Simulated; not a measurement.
Species: Li I. Configuration: [He] 2s1. Method: Dirac Kohn-Sham, OLYP, spin-unpolarised, spherical densities, point nucleus; computed with a radial shooting solver on a logarithmic mesh with Libxc functionals.

Radial electron density D(r) = 4 pi r^2 rho(r):

r (bohr)  D(r) (e/bohr)
0.04359          0.2574
0.0541           0.3724
0.06661          0.5238
0.08266          0.7333
0.1026            1.004
0.1263            1.323
0.1568            1.704
0.1946            2.108
0.2396            2.467
0.2973            2.737
0.369             2.824
0.4543            2.677
0.5638            2.281
0.6998            1.710
0.8616            1.126
1.069            0.6280
1.327            0.3223
1.634            0.2015
2.028            0.1980
2.517            0.2487
3.099            0.2760
3.846            0.2399
4.773            0.1586
5.877           0.08448
7.294           0.03457
9.052           0.01030
11.15          0.002070
13.83         0.0002190

D(r) has 2 maxima, at r = 0.360, 3.10 bohr, and minima at 1.83 bohr, inside which lie 2.06 electrons.

The calculation behind this took 0.06 s (wall time) on one thread (processor not recorded).
